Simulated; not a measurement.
K, configuration [Ar] 4s1 (the NIST ground configuration).

All-electron calculation, scalar-relativistic Kohn-Sham, r2SCAN, spin-polarised, spherical densities, finite nucleus; open shells are filled with parallel spins first; meta-GGA in the generalised Kohn-Sham scheme; Fermi nuclear charge, rms radius 3.4349 fm. Program: a radial shooting solver on a logarithmic mesh with Libxc functionals.

Energy parts (hartree):
total: -602.27879
kinetic: 605.91728
electron-nucleus: -1433.10423
Hartree: 258.46285
exchange-correlation: -33.55469

Orbitals (lengths in bohr, moments of r in powers of bohr; <r^-3> diverges for s and p1/2):
orbital	occ.	eigenvalue (hartree)	<r^-3>	<r>
1s up	1	-130.0538	-	0.08106
1s down	1	-130.0532	-	0.08106
2s up	1	-13.21112	-	0.3863
2s down	1	-13.21062	-	0.3863
2p up	3	-10.43366	155.1	0.3500
2p down	3	-10.43307	155.1	0.3500
3s up	1	-1.35082	-	1.271
3s down	1	-1.34922	-	1.273
3p up	3	-0.71455	14.15	1.435
3p down	3	-0.71269	14.16	1.431
4s up	1	-0.09535	-	4.965
4p up	0	-0.03354	0.4611	6.558

The highest occupied level is 4s up at -2.595 eV. The density falls to 0.001 e/bohr^3 at r = 4.46 bohr. The electron density at the nucleus is 5206 e/bohr^3 (large components only). Spin moment in Bohr magnetons: 1. For comparison, the ionisation energy in NIST's Atomic Spectra Database is 4.341 eV (measured). In exact Kohn-Sham theory the highest level is minus the ionisation energy, but local and semilocal functionals leave it too shallow, through self-interaction and a potential that decays too fast; potentials with the right tail come closer. Summed over all electrons, <r^2> = 47.84 bohr^2, which gives a Langevin (diamagnetic) susceptibility term of -37.9 x 10^-6 cm^3/mol.

Run time: the calculation behind this took 0.18 s (wall time) on one thread (processor not recorded).
